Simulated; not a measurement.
A geometry optimisation was started from the structure below. HgCl2 (intended: SMILES [Cl][Hg][Cl]), bond Hg1-Cl3 stretched by 0.9 A.

```xyz
3

Hg     0.2401     0.0331    -0.1806
Cl     1.8573     0.4610    -1.7653
Cl    -2.0974    -0.4940     1.9460
```
Charge 0, spin multiplicity 1.

Calculation: PBE-D3(BJ)/def2-TZVP with def2 ECPs, restricted.

After 7 energy evaluations the energy has fallen by 44.8 kcal/mol and the intended bonds are there. Against the start: Newly counted as bonds: Hg1–Cl3 (3.20 → 2.28 Å). The end point (D∞h): minimum.

Final geometry:
```xyz
3

Hg     0.0001     0.0000     0.0001
Cl     1.6333     0.3951    -1.5339
Cl    -1.6333    -0.3950     1.5339
```

Spin–orbit coupling is left out, which matters for heavy atoms. Bonds are judged by distance (1.2 times the sum of covalent radii, 1.32 for bridging hydrogen, 1.5 where pieces are held stiffly; atoms across a flat four-ring of two O, N, S or halogen bridges, and doubly bridged s-block atoms, are not joined).
